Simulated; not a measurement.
Values are calculated unless marked as measured or tabulated.
The curium ion Cm3+, configuration [Rn] 5f7. Level of theory: non-relativistic Kohn-Sham, SCAN, spin-unpolarised, spherical densities, point nucleus; meta-GGA in the generalised Kohn-Sham scheme; relativity is left out, which matters for an element this heavy (a radial shooting solver on a logarithmic mesh with Libxc functionals).

Unscreened Slater integrals over Kohn-Sham orbitals (eV).

\begin{tabular}{lr}
integral & value \\ \hline
F0(5f,5f) & 22.345 \\
F2(5f,5f) & 11.189 \\
F4(5f,5f) & 7.3332 \\
F6(5f,5f) & 5.3941 \\
F0(5f,6p) & 16.342 \\
F2(5f,6p) & 6.7384 \\
G2(5f,6p) & 3.7697 \\
G4(5f,6p) & 2.8871 \\
F0(5f,6s) & 17.633 \\
G3(5f,6s) & 4.1002 \\
F0(5f,5d) & 25.487 \\
F2(5f,5d) & 12.470 \\
F4(5f,5d) & 8.1484 \\
G1(5f,5d) & 15.142 \\
G3(5f,5d) & 9.4027 \\
G5(5f,5d) & 6.7253 \\
F0(6p,6p) & 14.087 \\
F2(6p,6p) & 7.7656 \\
F0(6p,6s) & 14.770 \\
G1(6p,6s) & 10.217 \\
F0(6p,5d) & 17.281 \\
F2(6p,5d) & 5.4026 \\
G1(6p,5d) & 1.3664 \\
G3(6p,5d) & 1.3680 \\
F0(6s,6s) & 15.599 \\
F0(6s,5d) & 18.841 \\
G2(6s,5d) & 1.9470 \\
F0(5d,5d) & 30.350 \\
F2(5d,5d) & 16.112 \\
F4(5d,5d) & 11.004 \\
\end{tabular}

Derived for the open shells (J is the average intra-shell exchange parameter used in DFT+U). 5f: F4/F2 = 0.655, F6/F2 = 0.482, J = (286 F2 + 195 F4 + 250 F6)/6435 = 0.9291 eV.

The calculation behind this needed 0.17 s on one thread (processor not recorded).
